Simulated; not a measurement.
```yaml
crystal:
  periodic: [false, false, false]
  atoms:
    - {symbol: O, position_ang: [1.354129, -2.046891, 1.286943]}
    - {symbol: C, position_ang: [0.896434, -1.237009, 0.642706]}
    - {symbol: N, position_ang: [0.491407, -0.355259, -0.026635]}
    - {symbol: Ge, position_ang: [-0.948154, 0.639529, -0.473951]}
    - {symbol: H, position_ang: [-0.650003, 1.193707, -1.986601]}
    - {symbol: H, position_ang: [-1.008661, 1.782606, 0.552905]}
basis:
  gaussian: {orbitals: def2-SVPD}
total_charge: 1
hamiltonian: {xc: {name: HF}}
correlation: {method: mp2, frozen_orbitals: {O: 0}}
output: {forces: true}
```

```sh
$ dft run in.yaml --threads 4 --pin off --events-out ev --progress --plain --max-ram 10444MiB
```

It prints (some lines left out):

```
Functional definition: HF
Error: "frozen_orbitals" has no count for C
```

In this input frozen orbitals are typed for one element alone, and the program wants a count for each. The input was rejected before any iteration.
